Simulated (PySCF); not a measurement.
Species: C7H6S.
Numbering: `[S:1]=[CH:2][c:3]1[cH:4][cH:5][cH:6][cH:7][cH:8]1` (hydrogens: H9 on C2; H10 on C4; H11 on C5; H12 on C6; H13 on C7; H14 on C8)

Computed by this run: PBE0-D3(BJ)/def2-SVP geometry optimisation, gas phase in PySCF 2.14.0; density fitting, grid level 1; the optimiser is geomeTRIC in internal coordinates, started from a GFN2-xTB structure.

Step 0: E = -18170.7745 eV
```
atom  x, y, z in Å  |  force x, y, z in eV/Å
S1      3.3333   -1.0802    0.1604    0.200   0.001  -0.052
C2      2.2494   -0.0523   -0.4862    0.652  -0.525   0.312
C3      0.8447   -0.0177   -0.1855   -0.421   0.096   0.017
C4      0.0230    0.9234   -0.8194    0.174  -0.169   0.101
C5     -1.3279    0.9691   -0.5422   -0.171   0.032   0.018
C6     -1.8815    0.0824    0.3699    0.005   0.081  -0.073
C7     -1.0782   -0.8542    1.0053    0.031  -0.014   0.002
C8      0.2720   -0.9071    0.7320   -0.100   0.084  -0.048
H9      2.6035    0.6775   -1.2105    0.028   0.384  -0.344
H10     0.4572    1.6138   -1.5284    0.200   0.295  -0.308
H11    -1.9546    1.6972   -1.0357   -0.273   0.310  -0.208
H12    -2.9389    0.1213    0.5858   -0.468   0.023   0.089
H13    -1.5117   -1.5431    1.7147   -0.184  -0.304   0.312
H14     0.9090   -1.6308    1.2179    0.328  -0.294   0.182
```

Task: Estimate the geometry and energy of step 1. (The exact step hangs on the optimiser's Hessian estimate; all steps are aligned on step 0, rigid shifts and turns removed.)

Result: E = -18170.8223 eV, largest force 0.194 eV/Å
```
atom  x, y, z in Å  |  force x, y, z in eV/Å
S1      3.4065   -1.0606    0.1179   -0.027  -0.049   0.050
C2      2.2734   -0.0636   -0.4808   -0.007   0.145  -0.130
C3      0.8467   -0.0314   -0.1727    0.067  -0.044   0.025
C4      0.0320    0.9150   -0.8146   -0.002   0.074  -0.063
C5     -1.3316    0.9750   -0.5465   -0.009   0.044  -0.039
C6     -1.8962    0.0882    0.3678   -0.081  -0.008   0.026
C7     -1.0958   -0.8585    1.0134   -0.037  -0.058   0.060
C8      0.2630   -0.9194    0.7469    0.080  -0.049   0.024
H9      2.5763    0.7007   -1.2195   -0.022  -0.047   0.049
H10     0.4801    1.6098   -1.5322   -0.002  -0.031   0.028
H11    -1.9573    1.7154   -1.0516    0.017  -0.017   0.011
H12    -2.9680    0.1324    0.5814    0.034   0.001  -0.009
H13    -1.5420   -1.5530    1.7305    0.009   0.023  -0.023
H14     0.9121   -1.6503    1.2379   -0.021   0.016  -0.010
```

The energy changes by -0.0478 eV. The first-order estimate −F·Δx gives -0.1045 eV and the mean of the old and new forces, exact on a quadratic surface, -0.0481 eV. The step makes an angle of 58° with the force vector and moves no atom by more than 0.087 Å.

The cost below is that of the whole optimisation. On an Intel Xeon Platinum 8488C with one thread, no GPU, on a shared host, this took 42 s wall and 0.70 GiB of memory at its peak.
